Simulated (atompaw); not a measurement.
# Which change was made? (U, PAW (atompaw))

| Quantity | Value |
| --- | --- |
| Element | U |
| Generator | atompaw 4.2.0.5 |
| Type | PAW |
| Functional | LDA (PW92) |
| Relativity | scalar-relativistic |
| Frozen core | [Xe] 4f14 5d10 6s2 |
| Valence charge | 12 |
| Reference configuration | 5f3 6p6 6d1 7s0.5 7p0 (charge +1.5) |
| Partial waves | 7s (bound): rc 2.75 bohr; 7s channel at 0.15 Ry: rc 3.00 bohr; 6p (bound): rc 3.00 bohr; 7p (bound, empty): rc 2.70 bohr; 6d (bound): rc 3.00 bohr; 6d channel at -0.2 Ry: rc 3.00 bohr; 5f (bound): rc 1.60 bohr; 5f channel at -0.4 Ry: rc 1.60 bohr |
| Local potential | troulliermartins scheme with l = 4 at 0.5 Ry, radius 2.40 bohr |
| Core correction | smooth core density matched at 1.70 bohr |
| Augmentation charge | besselshape compensation charge, radius 2.90 bohr; PAW radius 3.00 bohr; waves and projectors: custom polynom vanderbiltortho |

Cutoffs, loose and tight: the cutoffs (Ry, on a coarse ladder) from which the occupation-weighted sum of valence levels, in a spherical-Bessel basis at the reference potential, stays within 10 and 1 mRy of its value at 400 Ry. They see the waves, projectors and local potential, not the compensation charge or the core.

The base gives: outcome: generated; cutoff, loose: 60 Ry; cutoff, tight: 90 Ry; bound ghosts: s, p.

Q: After one change the result is: outcome: failed: atompaw: The overlap operator has at least one negative eigenvalue!. Which change was it?
A. core [Xe] 4f14 5d10, valence charge 14; reference 5f4 6s2 6p6 6d0 7s2 7p0; waves now 6s (bound): rc 2.35 bohr; 7s (bound): rc 2.20 bohr; 6p (bound): rc 2.10 bohr; 7p (bound): rc 3.00 bohr; 6d (bound): rc 3.00 bohr; 6d channel at 2.1 Ry: rc 3.00 bohr; 5f (bound): rc 1.25 bohr; 5f channel at 2.2 Ry: rc 3.00 bohr; local potential troulliermartins scheme with l = 4 at 0.5 Ry, radius 2.55 bohr; core correction smooth core density matched at 1.55 bohr; augmentation besselshape compensation charge, radius 2.65 bohr; PAW radius 3.00 bohr; waves and projectors: custom polynom vanderbiltortho
B. all radii scaled by about 1.11 (s 3.06, p 3.34, d 3.34, f 1.78 bohr); local potential troulliermartins scheme with l = 4 at 0.5 Ry, radius 2.68 bohr; augmentation besselshape compensation charge, radius 3.24 bohr; PAW radius 3.34 bohr; waves and projectors: custom polynom vanderbiltortho; core correction smooth core density matched at 1.90 bohr
C. local potential troulliermartins scheme with l = 4 at 0.5 Ry, radius 1.50 bohr

A: B. The others give: local potential troulliermartins scheme with l = 4 at 0.5 Ry, radius 1.50 bohr → outcome: generated; cutoff, loose: 60 Ry; cutoff, tight: 80 Ry; bound ghosts: s, p, d | core [Xe] 4f14 5d10, valence charge 14; reference 5f4 6s2 6p6 6d0 7s2 7p0; waves now 6s (bound): rc 2.35 bohr; 7s (bound): rc 2.20 bohr; 6p (bound): rc 2.10 bohr; 7p (bound): rc 3.00 bohr; 6d (bound): rc 3.00 bohr; 6d channel at 2.1 Ry: rc 3.00 bohr; 5f (bound): rc 1.25 bohr; 5f channel at 2.2 Ry: rc 3.00 bohr; local potential troulliermartins scheme with l = 4 at 0.5 Ry, radius 2.55 bohr; core correction smooth core density matched at 1.55 bohr; augmentation besselshape compensation charge, radius 2.65 bohr; PAW radius 3.00 bohr; waves and projectors: custom polynom vanderbiltortho → outcome: generated; cutoff, loose: 80 Ry; cutoff, tight: 140 Ry; bound ghosts: none.

Cost: 4 timed runs behind this (1 unconverged or failed) lasted 11 s to 2.3 min of wall time each, on one thread (processor not recorded).
